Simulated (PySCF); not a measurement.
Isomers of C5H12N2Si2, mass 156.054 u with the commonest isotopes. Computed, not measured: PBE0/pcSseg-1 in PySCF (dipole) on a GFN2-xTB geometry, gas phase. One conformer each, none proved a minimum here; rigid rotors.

Question: Order these by rotational constant A, largest first.
A. `[CH2:1]=[CH:2][CH2:3][Si@@H:4]([CH2:5][C:6]#[N:7])[SiH2:8][NH2:9]` with C1–C2–C3–Si4 -102°, C2–C3–Si4–C5 59°, C3–Si4–C5–C6 70°, C3–Si4–Si8–N9 -121°, Si4–Si8–N9–H 51° and -171°
B. `[CH3:1][SiH:2]([CH3:3])[n:4]1[cH:5][cH:6][c:7]([SiH3:8])[n:9]1` with C1–Si2–N4–C5 -49°
C. `[CH3:1][NH:2][Si@H:3]1[CH:4]=[CH:5][Si@H:6]([NH2:7])[CH:8]=[CH:9]1` with C1–N2–Si3–C4 55°, C5–Si6–N7–H 51° and -172°
D. `[CH3:1][CH2:2][Si@@H:3]1[NH:4][CH2:5][SiH2:6][C@@H:7]1[C:8]#[N:9]` with C1–C2–Si3–N4 -64°, C2–Si3–N4–C5 -145°, Si3–N4–C5–Si6 32°, N4–C5–Si6–C7 -23°, C5–Si6–C7–C8 131°
E. `[CH:1]#[C:2][CH2:3][C@@H:4]1[CH2:5][SiH2:6][Si@@H:7]([NH2:8])[NH:9]1` with C2–C3–C4–C5 178°, Si6–Si7–N8–H 53° and -84°, C3–C4–C5–Si6 -81°, C4–C5–Si6–Si7 -22°, C5–Si6–Si7–N8 -109°, Si6–Si7–N9–C4 27°

Answer: C (2598 MHz), B (2471 MHz), E (1627 MHz), A (1594 MHz), D (1477 MHz).

Question: Order these by rotational constant C, smallest first.
A. `[CH3:1][CH2:2][Si@@H:3]1[NH:4][CH2:5][SiH2:6][C@@H:7]1[C:8]#[N:9]` with C1–C2–Si3–N4 -64°, C2–Si3–N4–C5 -145°, Si3–N4–C5–Si6 32°, N4–C5–Si6–C7 -23°, C5–Si6–C7–C8 131°
B. `[CH3:1][SiH:2]([CH3:3])[n:4]1[cH:5][cH:6][c:7]([SiH3:8])[n:9]1` with C1–Si2–N4–C5 -49°
C. `[CH3:1][NH:2][Si@H:3]1[CH:4]=[CH:5][Si@H:6]([NH2:7])[CH:8]=[CH:9]1` with C1–N2–Si3–C4 55°, C5–Si6–N7–H 51° and -172°
D. `[CH2:1]=[CH:2][CH2:3][Si@@H:4]([CH2:5][C:6]#[N:7])[SiH2:8][NH2:9]` with C1–C2–C3–Si4 -102°, C2–C3–Si4–C5 59°, C3–Si4–C5–C6 70°, C3–Si4–Si8–N9 -121°, Si4–Si8–N9–H 51° and -171°

Answer: B (528.9 MHz), C (586.5 MHz), D (598.8 MHz), A (657.5 MHz).

Question: Order these by dipole moment, largest first.
A. `[CH:1]#[C:2][CH2:3][C@@H:4]1[CH2:5][SiH2:6][Si@@H:7]([NH2:8])[NH:9]1` with C2–C3–C4–C5 178°, Si6–Si7–N8–H 53° and -84°, C3–C4–C5–Si6 -81°, C4–C5–Si6–Si7 -22°, C5–Si6–Si7–N8 -109°, Si6–Si7–N9–C4 27°
B. `[CH3:1][CH2:2][Si@@H:3]1[NH:4][CH2:5][SiH2:6][C@@H:7]1[C:8]#[N:9]` with C1–C2–Si3–N4 -64°, C2–Si3–N4–C5 -145°, Si3–N4–C5–Si6 32°, N4–C5–Si6–C7 -23°, C5–Si6–C7–C8 131°
C. `[CH3:1][NH:2][Si@H:3]1[CH:4]=[CH:5][Si@H:6]([NH2:7])[CH:8]=[CH:9]1` with C1–N2–Si3–C4 55°, C5–Si6–N7–H 51° and -172°
D. `[CH2:1]=[CH:2][CH2:3][Si@@H:4]([CH2:5][C:6]#[N:7])[SiH2:8][NH2:9]` with C1–C2–C3–Si4 -102°, C2–C3–Si4–C5 59°, C3–Si4–C5–C6 70°, C3–Si4–Si8–N9 -121°, Si4–Si8–N9–H 51° and -171°
E. `[CH3:1][SiH:2]([CH3:3])[n:4]1[cH:5][cH:6][c:7]([SiH3:8])[n:9]1` with C1–Si2–N4–C5 -49°

Answer: B (4.92 D), D (2.75 D), E (2.55 D), C (1.47 D), A (1.11 D).

| SMILES | point group | Ia (u·Å²) | Ib (u·Å²) | Ic (u·Å²) | κ | μa (D) | μb (D) | μc (D) |
| --- | --- | --- | --- | --- | --- | --- | --- | --- |
| CC[Si@@H]1NC[SiH2][C@@H]1C#N | C1 | 342.08 | 508.49 | 768.66 | -0.18 | 0.28 | 4.77 | 1.17 |
| C#CC[C@@H]1C[SiH2][Si@@H](N)N1 | C1 | 310.54 | 565.51 | 759.42 | -0.53 | 0.79 | 0.02 | 0.77 |
| C[SiH](C)n1ccc([SiH3])n1 | C1 | 204.50 | 804.84 | 955.60 | -0.90 | 2.25 | 1.18 | 0.28 |
| C=CC[Si@@H](CC#N)[SiH2]N | C1 | 316.98 | 649.09 | 843.97 | -0.64 | 0.13 | 2.21 | 1.63 |
| CN[Si@H]1C=C[Si@H](N)C=C1 | C1 | 194.53 | 750.89 | 861.73 | -0.91 | 0.88 | 0.44 | 1.09 |

Cost: 5 timed runs behind this (PBE0/pcSseg-1 NMR shielding; inputs of 21 atoms) took 40 s to 2.3 min of wall time each (median 1.7 min), on one thread of various Arm Neoverse and Intel Xeon processors (where recorded). Some hosts were shared, so the times are rough.
